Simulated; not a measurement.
Gas-phase electronic energies from the program, PBE0-D4/def2-TZVP geometries. CCSD(T)/CBS adds triple-zeta CCSD(T) − MP2 to the extrapolated MP2 energy (def2 sets, frozen cores). This one scheme is used for every species. DFT in def2-TZVPP. B3LYP here is the variant with VWN-RPA as its local correlation; programs differ in this. HSE06 is defined as in plane-wave codes.

`FC(Cl)C(F)(F)F` + `ClBCl` → `FC(F)(F)B(Cl)Cl` + `FCCl`  (formal exchange of groups at a C–C bond)

`FC(Cl)C(F)(F)F`:

Cartesian coordinates in Å:
```
F 0.771 1.078 -1.151
C -0.167 0.213 -0.717
Cl -1.740 0.989 -0.663
C 0.240 -0.286 0.674
F -0.633 -1.188 1.113
F 0.319 0.701 1.554
F 1.436 -0.871 0.590
H -0.226 -0.637 -1.399
```

`ClBCl`:

Cartesian coordinates in Å:
```
Cl 1.583 0.313 -0.441
B -0.093 0.047 -0.082
Cl -0.566 -0.828 1.339
H -0.924 0.468 -0.816
```

`FC(F)(F)B(Cl)Cl`:

```xyz
7

F     0.246    0.276   -1.683
C    -0.448    0.163   -0.539
F    -1.042    1.345   -0.310
F    -1.417   -0.732   -0.749
B     0.541   -0.226    0.680
Cl    1.793    0.889    1.082
Cl    0.327   -1.714    1.519
```

`FCCl`:

Z-matrix (Å, degrees):
```
C
F 1 1.355
Cl 1 1.766 2 110.5
H 1 1.089 2 109.3 3 -118.4
H 1 1.089 2 109.3 3 118.4
```

```json
{"level": "LDA (SPW92)", "ΔE (kcal/mol)": "-2.1", "difference from CCSD(T)/CBS": "0.0"}
{"level": "PBE-D4", "ΔE (kcal/mol)": "-4.3", "difference from CCSD(T)/CBS": "-2.2"}
{"level": "revPBE-D4", "ΔE (kcal/mol)": "-4.6", "difference from CCSD(T)/CBS": "-2.5"}
{"level": "BLYP-D4", "ΔE (kcal/mol)": "-5.2", "difference from CCSD(T)/CBS": "-3.1"}
{"level": "r2SCAN-D4", "ΔE (kcal/mol)": "-2.5", "difference from CCSD(T)/CBS": "-0.4"}
{"level": "B3LYP-D4", "ΔE (kcal/mol)": "-4.0", "difference from CCSD(T)/CBS": "-1.9"}
{"level": "r2SCAN0-D4", "ΔE (kcal/mol)": "-1.8", "difference from CCSD(T)/CBS": "0.3"}
{"level": "ωB97M-V", "ΔE (kcal/mol)": "-2.3", "difference from CCSD(T)/CBS": "-0.2"}
{"level": "PBE-QIDH", "ΔE (kcal/mol)": "-1.8", "difference from CCSD(T)/CBS": "0.3"}
{"level": "PBE0", "ΔE (kcal/mol)": "-2.8", "difference from CCSD(T)/CBS": "-0.7"}
{"level": "r2SCANh", "ΔE (kcal/mol)": "-2.2", "difference from CCSD(T)/CBS": "-0.1"}
{"level": "HSE06", "ΔE (kcal/mol)": "-2.8", "difference from CCSD(T)/CBS": "-0.7"}
{"level": "CAM-B3LYP", "ΔE (kcal/mol)": "-2.7", "difference from CCSD(T)/CBS": "-0.6"}
{"level": "SCS-MP2/def2-TZVPP", "ΔE (kcal/mol)": "-2.0", "difference from CCSD(T)/CBS": "0.1"}
{"level": "CCSD/def2-TZVPP", "ΔE (kcal/mol)": "-1.7", "difference from CCSD(T)/CBS": "0.4"}
{"level": "MP2/def2-QZVPP", "ΔE (kcal/mol)": "-2.2", "difference from CCSD(T)/CBS": "-0.1"}
{"level": "CCSD(T)/CBS", "ΔE (kcal/mol)": "-2.1", "difference from CCSD(T)/CBS": "0"}
```

Largest T1 diagnostic among the species: 0.013.

Leaving LDA and LC-ωPBE aside and taking each functional with its dispersion term where it has one, the values spread over 3.4 kcal/mol, from BLYP-D4 to PBE-QIDH. LDA lies +2.0 kcal/mol from PBE without D4. In def2-TZVPP, CCSD(T) changes the Hartree–Fock value by −1.4 kcal/mol (the triples alone add −0.2 kcal/mol) and MP2 changes it by −1.5 kcal/mol.

CCSD(T)/CBS has its own doubt, a few kJ/mol and more with outer-core shells, so smaller differences from it don't rank the levels.

Wall times of runs on species here (4 to 8 atoms): revPBE-D4/def2-TZVPP single point (4 runs), 0.55 to 2.8 s each on 2 to 4 threads; LC-wPBE/def2-TZVPP single point (4 runs), 0.7 to 3.8 s each on 2 to 4 threads; B3LYP-D4/def2-TZVPP single point (4 runs), 0.8 to 6.5 s each on 2 to 4 threads; B97M-V/def2-TZVPP single point (4 runs), 2.2 to 10 s each on 2 to 4 threads; MP2/def2-QZVPP single point (2 runs), 20 to 25 s each on 4 threads; CCSD(T)/def2-TZVPP single point (4 runs), 2.4 s to 4.4 min each on 2 to 4 threads. They ran on various AMD EPYC, Arm Neoverse and Intel Xeon processors. The hosts were shared, so the times are rough. The program was a development build.
